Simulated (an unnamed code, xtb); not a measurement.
One start, two levels: [Al(OH)4]− (intended: SMILES [OH][Al-]([OH])([OH])[OH]), torsions set: O2-Al1-O4-H5 = 120 deg, O2-Al1-O6-H7 = 0 deg.

```xyz
9

Al     0.0714    -0.0096     0.0840
O      0.1915     0.6995    -1.5129
H     -0.0997     0.2187    -2.2752
O      0.4276     1.2723     1.2157
H     -0.2425     1.5023     1.8437
O     -1.5358    -0.6817     0.2542
H     -2.1350    -0.6019    -0.4767
O      1.2070    -1.3114     0.3615
H      2.1158    -1.0884     0.5056
```
Charge -1, spin multiplicity 1.

With GFN2-xTB as run in xtb the first stationary point (minimum) lies 14.85 kJ/mol below the start; the intended bonds are there; point group S4.

Task: What does PBE0/def2-TZVPD, restricted as run in the unnamed code give from the same start?

Result: The same connectivity: the first stationary point (minimum) lies 16.71 kJ/mol below the start; the intended bonds are there; point group S4.
Distances (Å): Al1–O2 1.772, Al1–O4 1.772, Al1–O6 1.772, Al1–O8 1.772, O2–H3 0.957, O4–H5 0.957, O6–H7 0.957, O8–H9 0.957; angles (°): O2–Al1–O4 117.0, O2–Al1–O6 105.8, O2–Al1–O8 105.8, O4–Al1–O6 105.8, O4–Al1–O8 105.8, O6–Al1–O8 117.0, Al1–O2–H3 111.9, Al1–O4–H5 111.9, Al1–O6–H7 111.9, Al1–O8–H9 111.9.  Bonds are judged by distance (1.2 times the sum of covalent radii, 1.32 for bridging hydrogen, 1.5 where pieces are held stiffly; atoms across a flat four-ring of two O, N, S or halogen bridges, and doubly bridged s-block atoms, are not joined).
